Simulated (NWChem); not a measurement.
System: C4H5NO; SMILES Nc1ccoc1

```xyz
11

N     -0.0197     2.0960     0.0751
C     -0.0178     0.7090     0.0045
C      1.1482    -0.1289     0.0135
C      0.6883    -1.4120     0.0072
O     -0.6499    -1.4396    -0.0016
C     -1.0843    -0.1517    -0.0089
H      0.7566     2.5287    -0.4116
H     -0.8937     2.5241    -0.2067
H      2.1877     0.1923     0.0362
H      1.1934    -2.3751     0.0090
H     -2.1601    -0.0014    -0.0062
```
Atoms are numbered in this order, from 1.

Level: PBE0/def2-SVP (NWChem), optimised geometry, unscaled harmonic frequencies. 

```tsv
frequency (cm⁻¹)	IR intensity (km/mol)
228	31.3
319	15.3
381	3.1
617	149.8
625	36.6
662	55.3
685	4.0
721	18.8
774	98.1
863	0.9
894	25.2
1001	9.5
1079	1.5
1101	8.9
1112	23.9
1267	9.4
1289	13.5
1352	33.5
1482	21.9
1573	8.2
1630	21.4
1712	116.0
3271	0.3
3299	0.6
3304	1.0
3599	15.1
3698	19.7
```

```
Property                                                                           Result
-----------------------------------------------------------------------  ----------------
zero-point energy                                                           55.1 kcal/mol
thermal correction to the enthalpy at 298.15 K (with zero-point energy)     58.9 kcal/mol
heat capacity Cv                                                         19.1 cal/(mol K)
entropy at 298.15 K and 1 atm (symmetry number 1)                        71.9 cal/(mol K)
dipole moment                                                                      1.89 D
```

Rigid rotor and harmonic oscillator.
